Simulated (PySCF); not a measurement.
Cartesian coordinates in Å; atom numbers follow the order of the lines, from 1:
```xyz
19

Si    3.311    0.371   -0.433
O     1.802    0.586    0.201
Ge    0.429   -0.430    0.734
C    -1.008    0.747    1.345
C    -1.931    0.808    0.120
C    -1.992   -0.568   -0.558
C    -0.573   -1.094   -0.818
H     3.973    1.703   -0.556
H     4.150   -0.508    0.443
H     3.250   -0.262   -1.790
H     0.996   -1.462    1.729
H    -1.519    0.290    2.208
H    -0.630    1.730    1.658
H    -1.531    1.545   -0.600
H    -2.942    1.154    0.389
H    -2.524   -1.268    0.112
H    -2.584   -0.522   -1.486
H    -0.131   -0.625   -1.713
H    -0.534   -2.183   -0.959
```

Geometry: PBE0-D3(BJ)/def2-SVP; GIAO absolute shieldings from PySCF 2.14, gas phase, non-relativistic, averaged over equivalent atoms.

At PBE0/pcSseg-1 (210 basis functions, 42 s wall time on 1 thread of an Arm Neoverse V2, shared host):
```json
{"atoms": "Si1", "σ (ppm)": "390.5"}
{"atoms": "O2", "σ (ppm)": "320.8"}
{"atoms": "Ge3", "σ (ppm)": "1239.2"}
{"atoms": "C5/C6", "σ (ppm)": "155.3"}
{"atoms": "C4/C7", "σ (ppm)": "168.3"}
{"atoms": "H11", "σ (ppm)": "25.65"}
{"atoms": "H8/H9/H10", "σ (ppm)": "26.29"}
{"atoms": "H14/H17", "σ (ppm)": "29.59"}
{"atoms": "H15/H16", "σ (ppm)": "29.84"}
{"atoms": "H13/H18", "σ (ppm)": "30.38"}
{"atoms": "H12/H19", "σ (ppm)": "30.44"}
```

Question: Estimate the result of repeating the calculation with KT2/pcSseg-1.

Answer: 
| atoms | σ at KT2/pcSseg-1 | change |
| --- | --- | --- |
| Si1 | 397.1 | +6.6 |
| O2 | 307.1 | -13.7 |
| Ge3 | 1232.3 | -6.9 |
| C5/C6 | 152.5 | -2.8 |
| C4/C7 | 165.1 | -3.2 |
| H11 | 25.31 | -0.34 |
| H8/H9/H10 | 26.03 | -0.26 |
| H14/H17 | 29.40 | -0.19 |
| H15/H16 | 29.67 | -0.17 |
| H13/H18 | 30.22 | -0.16 |
| H12/H19 | 30.23 | -0.21 |

The largest change is at O2 (oxygen bonded to Ge, Si). Cost: 210 basis functions, 40 s wall time on 1 thread of an Arm Neoverse V2, shared host.

Relativistic effects, spin–orbit coupling among them, are left out; they matter for Ge and for the light atoms bonded to it.
